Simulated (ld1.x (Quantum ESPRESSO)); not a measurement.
O (Z = 8) ultrasoft: all-electron and pseudo phase curves

O (Z = 8), ultrasoft, made with ld1.x (Quantum ESPRESSO) 7.5 (BLYP, scalar-relativistic). Core [He], reference 2s2 2p4. Waves: 2s (bound): rcut 1.00, rcutus 1.10 bohr; 2s channel at 0.5 Ry: rcut 1.00, rcutus 1.10 bohr; 2p (bound): rcut 1.95, rcutus 2.15 bohr; 2p channel at -0.15 Ry: rcut 1.95, rcutus 2.15 bohr. Local part: all-electron potential smoothed inside 2.15 bohr (lloc = -2). Core correction: Bessel-smoothed model core inside 0.70 bohr. Augmentation charge: built from norm-conserving waves at rcut, not smoothed further.

The phase is arctan(r·u′/u) with u = r·R(r), unwrapped; energies in Ry, scanned from -4 to 5 Ry. A pole is an energy at which the radial function vanishes at the test radius. The pseudo phase is shifted by a multiple of π to meet the all-electron one at the reference energy, and phase errors are pseudo minus all-electron; the curves can meet again beyond the range given. Levels narrower than the energy grid can be missing from the lists of poles.

| channel | radius (bohr) | reference energy (Ry) | poles, all-electron | poles, pseudo | unbroken range about the reference energy with phases within 0.05 rad | phase error 1 Ry above the reference energy (rad) |
| --- | --- | --- | --- | --- | --- | --- |
| s | 2.34 | -1.75 | -1.55 | -1.55 | the whole range | +0.000 |
| p | 2.34 | -0.66 | -0.38 | -0.52, -0.12 | below -0.6 | -2.970 |

A Bessel basis up to 400 Ry misses an occupied level by 0.12 Ry, so cutoffs and ghosts were not judged.

Phases in the p channel:

| E (Ry) | all-electron | pseudo |
| --- | --- | --- |
| -4.00 | 1.353 | 1.368 |
| -3.52 | 1.337 | 1.355 |
| -3.04 | 1.316 | 1.338 |
| -2.56 | 1.288 | 1.314 |
| -2.08 | 1.247 | 1.278 |
| -1.60 | 1.170 | 1.207 |
| -1.12 | 0.931 | 0.967 |
| -0.64 | -1.131 | -1.133 |
| -0.16 | -1.697 | -4.698 |
| 0.32 | -1.847 | -4.818 |
| 0.80 | -1.984 | -4.874 |
| 1.28 | -2.202 | -4.914 |
| 1.76 | -2.689 | -4.950 |
| 2.24 | -3.601 | -4.987 |
| 2.72 | -4.178 | -5.028 |
| 3.20 | -4.417 | -5.078 |
| 3.68 | -4.538 | -5.142 |
| 4.16 | -4.612 | -5.229 |
| 4.64 | -4.665 | -5.354 |

Time and hardware: the calculation behind this took 2 s (wall time) on one thread (processor not recorded).
